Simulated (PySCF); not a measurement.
Isomers of C8H14OSi, mass 154.081 u with the commonest isotopes. Method used: PBE0/pcSseg-1 in PySCF (dipole) on a GFN2-xTB geometry, gas phase. One conformer each, none proved a minimum here; rigid rotors.

Question: Order these by radius of gyration √(Σ m r²/M), largest first.
A. `[CH2:1]=[CH:2][CH2:3][C:4]1=[CH:5][C@H:6]([CH3:7])[SiH2:8][CH2:9][O:10]1` with C1–C2–C3–C4 119°, C2–C3–C4–C5 -109°, C4–C5–C6–C7 140°, C5–C6–Si8–C9 -36°, C6–Si8–C9–O10 54°, Si8–C9–O10–C4 -48°
B. `CC(C)(C)c1coc([SiH3])c1`
C. `[CH:1]#[C:2][Si@:3]1([CH3:4])[CH2:5][C@H:6]([O:7][CH2:8][CH3:9])[CH2:10]1` with C5–C6–O7–C8 175°, C6–O7–C8–C9 -174°, C2–Si3–C5–C6 -120°, Si3–C5–C6–O7 133°, C5–C6–C10–Si3 -11°, C2–Si3–C10–C6 121°
D. `[CH2:1]=[C:2]([CH:3]=[O:4])[SiH2:5][CH:6]1[CH2:7][CH2:8][CH2:9][CH2:10]1` with C1–C2–C3–O4 177°, C1–C2–Si5–C6 4°, C2–Si5–C6–C7 -173°, Si5–C6–C7–C8 -167°, C6–C7–C8–C9 31°, C7–C8–C9–C10 -7°, C8–C9–C10–C6 -19°

Answer: C (2.687 Å), D (2.635 Å), B (2.545 Å), A (2.489 Å).

Question: Order these by rotational constant B, smallest first.
A. `[CH2:1]=[C:2]([CH:3]=[O:4])[SiH2:5][CH:6]1[CH2:7][CH2:8][CH2:9][CH2:10]1` with C1–C2–C3–O4 177°, C1–C2–Si5–C6 4°, C2–Si5–C6–C7 -173°, Si5–C6–C7–C8 -167°, C6–C7–C8–C9 31°, C7–C8–C9–C10 -7°, C8–C9–C10–C6 -19°
B. `[CH2:1]=[CH:2][CH2:3][C:4]1=[CH:5][C@H:6]([CH3:7])[SiH2:8][CH2:9][O:10]1` with C1–C2–C3–C4 119°, C2–C3–C4–C5 -109°, C4–C5–C6–C7 140°, C5–C6–Si8–C9 -36°, C6–Si8–C9–O10 54°, Si8–C9–O10–C4 -48°
C. `CC(C)(C)c1coc([SiH3])c1`

Answer: A (549.0 MHz), C (584.5 MHz), B (677.1 MHz).

Question: Order these by out-of-plane moment Σ m c² = (Ia + Ib − Ic)/2, largest first.
A. `[CH2:1]=[C:2]([CH:3]=[O:4])[SiH2:5][CH:6]1[CH2:7][CH2:8][CH2:9][CH2:10]1` with C1–C2–C3–O4 177°, C1–C2–Si5–C6 4°, C2–Si5–C6–C7 -173°, Si5–C6–C7–C8 -167°, C6–C7–C8–C9 31°, C7–C8–C9–C10 -7°, C8–C9–C10–C6 -19°
B. `C(C)(c1coc(c1)[SiH3])(C)C`
C. `[CH:1]#[C:2][Si@:3]1([CH3:4])[CH2:5][C@H:6]([O:7][CH2:8][CH3:9])[CH2:10]1` with C5–C6–O7–C8 175°, C6–O7–C8–C9 -174°, C2–Si3–C5–C6 -120°, Si3–C5–C6–O7 133°, C5–C6–C10–Si3 -11°, C2–Si3–C10–C6 121°
D. `[CH2:1]=[CH:2][CH2:3][C:4]1=[CH:5][C@H:6]([CH3:7])[SiH2:8][CH2:9][O:10]1` with C1–C2–C3–C4 119°, C2–C3–C4–C5 -109°, C4–C5–C6–C7 140°, C5–C6–Si8–C9 -36°, C6–Si8–C9–O10 54°, Si8–C9–O10–C4 -48°

Answer: C (59.07 u·Å²), B (57.99 u·Å²), D (40.60 u·Å²), A (35.74 u·Å²).

| SMILES | point group | Ia (u·Å²) | Ib (u·Å²) | Ic (u·Å²) | κ | μa (D) | μb (D) | μc (D) |
| --- | --- | --- | --- | --- | --- | --- | --- | --- |
| C=CCC1=C[C@H](C)[SiH2]CO1 | C1 | 248.52 | 746.34 | 913.65 | -0.83 | 0.94 | 0.11 | 0.64 |
| C=C(C=O)[SiH2]C1CCCC1 | C1 | 184.99 | 920.59 | 1034.09 | -0.95 | 1.61 | 2.89 | 0.88 |
| CC(C)(C)c1coc([SiH3])c1 | near Cs | 191.36 | 864.63 | 940.02 | -0.96 | 1.17 | 0.47 | 0.00 |
| C#C[Si@]1(C)C[C@H](OCC)C1 | C1 | 237.67 | 934.09 | 1053.63 | -0.93 | 0.37 | 0.87 | 0.91 |

Time and hardware: 4 timed runs behind this (PBE0/pcSseg-1 NMR shielding; inputs of 24 atoms) took 59 s to 4.1 min of wall time each, on one thread of various Arm Neoverse and Intel Xeon processors. The hosts were shared, so the times are rough.
